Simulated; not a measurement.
CH₅BO₃, closed shell: relaxation with the reacting distances held.

Input (in.yaml):

```yaml
crystal:
  periodic: [false, false, false]
  atoms:
    - {symbol: B, position_ang: [-0.615000, -0.031600, -0.022500]}
    - {symbol: O, position_ang: [1.063100, -0.577100, -0.243400]}
    - {symbol: C, position_ang: [1.250200, 0.567400, 0.262700]}
    - {symbol: H, position_ang: [-0.288100, 1.080300, 0.474000]}
    - {symbol: O, position_ang: [-1.088000, 0.161700, -1.295400]}
    - {symbol: O, position_ang: [-1.113000, -0.845000, 0.963700]}
    - {symbol: H, position_ang: [1.560500, 1.399900, -0.378100]}
    - {symbol: H, position_ang: [1.542900, 0.653300, 1.314900]}
    - {symbol: H, position_ang: [-1.170300, -0.631700, -1.825000]}
    - {symbol: H, position_ang: [-1.142200, -1.777200, 0.749000]}
basis:
  gaussian: {orbitals: def2-SVP}
hamiltonian: {xc: pbe0, dispersion: d4}
relax: {f_tol: 0.04, max_steps: 150, escape_saddle: false, constraints: [{distance: [0, 3]}, {distance: [0, 1]}, {distance: [2, 3]}]}
```

Run by:

```bash
dft run in.yaml --threads 4 --pin off --events-out ev --progress --plain --max-ram 9574MiB
```

What the program printed:

```
Functional definition: PBE0
  name "PBE0"
  cite "Adamo & Barone, J. Chem. Phys. 110, 6158 (1999) doi:10.1063/1.478522"
  cite "Perdew, Burke & Ernzerhof, Phys. Rev. Lett. 77, 3865 (1996) doi:10.1103/PhysRevLett.77.3865"
  parent pbe
  parameter a = 0.25
  parameter kappa = 0.804
  parameter beta = 0.06672455060314922
  exchange = (1 - a)*pbe_x(kappa = kappa, mu = beta*pi^2/3) + a*exact_x
  correlation = pbe_c(beta = beta)
1026 factors; integrals over basis functions are off by at most 3.3e-4 eV
mean field evaluation 1: about -7914.3879 eV, gradient 6.5e1 eV
mean field evaluation 2: about -7906.9456 eV, gradient 9.2e1 eV
mean field evaluation 4: about -7921.7188 eV, gradient 3.7e0 eV
mean field evaluation 8: about -7921.8002 eV, gradient 6.1e-2 eV
mean field evaluation 16: about -7921.8003 eV, gradient 8.5e-6 eV
mean field -7921.80025868 eV, -291.1207899175 hartree, gradient 8.5e-6 eV, S^2 0.000000; 0 other end points of the search recorded, 0 dependent functions left out
the calculation of the forces begins
reference -7921.80028079 eV, -291.1207907299 hartree; 20, 20 occupied and 75, 75 virtual orbitals, 1026 factors
relax step   1: F+E_penalty+E_count = -7921.93267071 eV  Δ(F+E_penalty+E_count) = +0.000e0 eV  max|allowed force component| = 9.523e-1 eV/Å  Δτ_max = 0.0000 Å  (27 SCF iters, accepted)
  distance B 0 - H 3 held at 1.260832 Å   reaction = -8.0822e-1 eV/Å
  distance B 0 - O 1 held at 1.778310 Å   reaction = +4.5475e-1 eV/Å
  distance C 2 - H 3 held at 1.635262 Å   reaction = +1.1243e-1 eV/Å
relax step   2: F+E_penalty+E_count = -7921.95516381 eV  Δ(F+E_penalty+E_count) = -2.249e-2 eV  max|allowed force component| = 4.928e-1 eV/Å  Δτ_max = 0.1005 Å  (31 SCF iters, accepted)
  distance B 0 - H 3 held at 1.260832 Å   reaction = -5.6844e-1 eV/Å
  distance B 0 - O 1 held at 1.778310 Å   reaction = +1.6865e-1 eV/Å
  distance C 2 - H 3 held at 1.635262 Å   reaction = +8.0907e-1 eV/Å
relax step   3: F+E_penalty+E_count = -7921.99063495 eV  Δ(F+E_penalty+E_count) = -3.547e-2 eV  max|allowed force component| = 2.297e-1 eV/Å  Δτ_max = 0.0537 Å  (31 SCF iters, accepted)
  distance B 0 - H 3 held at 1.260832 Å   reaction = -7.3291e-1 eV/Å
  distance B 0 - O 1 held at 1.778310 Å   reaction = +3.3866e-1 eV/Å
  distance C 2 - H 3 held at 1.635262 Å   reaction = +4.5288e-1 eV/Å
relax step   4: F+E_penalty+E_count = -7921.99260557 eV  Δ(F+E_penalty+E_count) = -1.971e-3 eV  max|allowed force component| = 2.092e-1 eV/Å  Δτ_max = 0.0237 Å  (32 SCF iters, accepted)
  distance B 0 - H 3 held at 1.260832 Å   reaction = -7.1172e-1 eV/Å
  distance B 0 - O 1 held at 1.778310 Å   reaction = +3.0884e-1 eV/Å
  distance C 2 - H 3 held at 1.635262 Å   reaction = +4.4572e-1 eV/Å
relax step   5: F+E_penalty+E_count = -7921.99551259 eV  Δ(F+E_penalty+E_count) = -2.907e-3 eV  max|allowed force component| = 1.190e-1 eV/Å  Δτ_max = 0.0133 Å  (32 SCF iters, accepted)
  distance B 0 - H 3 held at 1.260832 Å   reaction = -7.0937e-1 eV/Å
  distance B 0 - O 1 held at 1.778310 Å   reaction = +2.9130e-1 eV/Å
  distance C 2 - H 3 held at 1.635262 Å   reaction = +4.7506e-1 eV/Å
relax step   6: F+E_penalty+E_count = -7921.99619627 eV  Δ(F+E_penalty+E_count) = -6.837e-4 eV  max|allowed force component| = 4.346e-2 eV/Å  Δτ_max = 0.0090 Å  (32 SCF iters, accepted)
  distance B 0 - H 3 held at 1.260832 Å   reaction = -7.0186e-1 eV/Å
  distance B 0 - O 1 held at 1.778310 Å   reaction = +3.1804e-1 eV/Å
  distance C 2 - H 3 held at 1.635262 Å   reaction = +4.8640e-1 eV/Å
relax step   7: F+E_penalty+E_count = -7921.99645332 eV  Δ(F+E_penalty+E_count) = -2.571e-4 eV  max|allowed force component| = 1.551e-2 eV/Å  Δτ_max = 0.0119 Å  (32 SCF iters, accepted)
  distance B 0 - H 3 held at 1.260832 Å   reaction = -7.0054e-1 eV/Å
  distance B 0 - O 1 held at 1.778310 Å   reaction = +3.4173e-1 eV/Å
  distance C 2 - H 3 held at 1.635262 Å   reaction = +4.9040e-1 eV/Å
Total energy: -7921.99647507 eV, -291.1280007367 hartree
Atom 0 at    -0.567871    -0.047113    -0.029141 Å, force     0.151635    -0.731069    -0.324874 eV/Å
Atom 1 at     1.103464    -0.615694    -0.243017 Å, force    -0.325235     0.115375     0.048955 eV/Å
Atom 2 at     1.253385     0.539126     0.251926 Å, force    -0.458500     0.149640     0.061177 eV/Å
Atom 3 at    -0.276706     1.070881     0.475845 Å, force     0.623619     0.457453     0.212076 eV/Å
Atom 4 at    -1.067983     0.189472    -1.297030 Å, force     0.000170    -0.003833     0.007402 eV/Å
Atom 5 at    -1.111988    -0.831721     0.972891 Å, force    -0.009549    -0.007055    -0.013979 eV/Å
Atom 6 at     1.505343     1.407394    -0.391672 Å, force     0.003101     0.009149    -0.013980 eV/Å
Atom 7 at     1.497134     0.671576     1.326600 Å, force     0.003934    -0.002683     0.015511 eV/Å
Atom 8 at    -1.191240    -0.621669    -1.798612 Å, force     0.000375     0.003780     0.003629 eV/Å
Atom 9 at    -1.143438    -1.762252     0.732110 Å, force     0.010450     0.009242     0.004082 eV/Å
Dipole moment:     0.249201    -0.043125    -0.012622 e Å

[the SCF lines of later steps are left out]
```

The lines “mean field evaluation” count trial sets of orbitals through the whole run, from several starts and some on an approximate energy, so they need not fall steadily or lie above the final value.

The run took about 44 s on 4 CPU threads of an AMD EPYC (shared host).
